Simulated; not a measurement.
Results of a calculation; reference values are marked as such.
Task: Neutral roentgenium, 111 electrons, occupied as [Rn] 5f14 6d10 7s1 (a chosen configuration; the ground configuration is not known). Code: a radial shooting solver on a logarithmic mesh with Libxc functionals. Model: scalar-relativistic Kohn-Sham, PBE, spin-polarised, spherical densities, finite nucleus; open shells are filled with parallel spins first (spin-orbit coupling, left out, can overturn this in heavy ions); Fermi nuclear charge, rms radius 6.05 fm (estimated from 0.836 A^(1/3) + 0.57 fm). Some entries of the table are withheld. Estimate them.

orbital,occ.,eigenvalue (eV),<1/r> (bohr^-1),<r^2> (bohr^2)
1s up,1,-187480.3,182.7,0.0001453
1s down,1,-187480.3,182.7,0.0001453
2s up,1,-37987.11,43.15,0.002114
2s down,1,-37987.11,43.15,0.002114
2p up,3,-28732.35,30.99,0.002181
2p down,3,-28732.34,30.99,0.002181
3s up,1,-10147.85,15.41,0.01374
3s down,1,-10147.84,15.41,0.01374
3p up,3,-7675.368,12.12,0.01639
3p down,3,-7675.361,12.12,0.01639
3d up,5,-6143.154,10.92,0.01399
3d down,5,-6143.148,10.92,0.01399
4s up,1,-2876.116,6.739,0.06143
4s down,1,-2876.107,6.739,0.06143
4p up,3,-2075.800,5.502,0.07744
4p down,3,-2075.789,5.502,0.07744
4d up,5,-1492.651,4.924,0.08355
4d down,5,-1492.639,4.924,0.08355
4f up,7,-947.0542,4.566,0.07576
4f down,7,-947.0428,4.566,0.07576
5s up,1,-732.7575,3.186,0.2380
5s down,1,-732.7447,3.186,0.2380
5p up,3,-467.4464,2.612,0.3188
5p down,3,-467.4303,2.612,0.3188
5d up,5,-256.3561,2.227,0.4112
5d down,5,-256.3319,2.227,0.4112
6s up,1,-125.8110,1.436,1.008
6s down,1,-125.7853,1.436,1.007
5f up,7,-63.1196,1.779,0.6213
5f down,7,-63.0904,1.779,0.6210
6p up,3,-56.1270,1.095,1.614
6p down,3,-56.0556,1.097,1.608
7s up,1,-8.6093,0.4943,(1)
7s down,0,-7.9828,0.4935,(2)
6d up,5,-6.5372,(3),(4)
6d down,5,-6.1515,(5),(6)

Result: 
(1) 7s up <r^2> (bohr^2): 7.518
(2) 7s down <r^2> (bohr^2): 7.614
(3) 6d up <1/r> (bohr^-1): 0.7002
(4) 6d up <r^2> (bohr^2): 4.138
(5) 6d down <1/r> (bohr^-1): 0.7063
(6) 6d down <r^2> (bohr^2): 4.079

Cost: the calculation behind this took 0.52 s of wall time on one thread (processor not recorded).
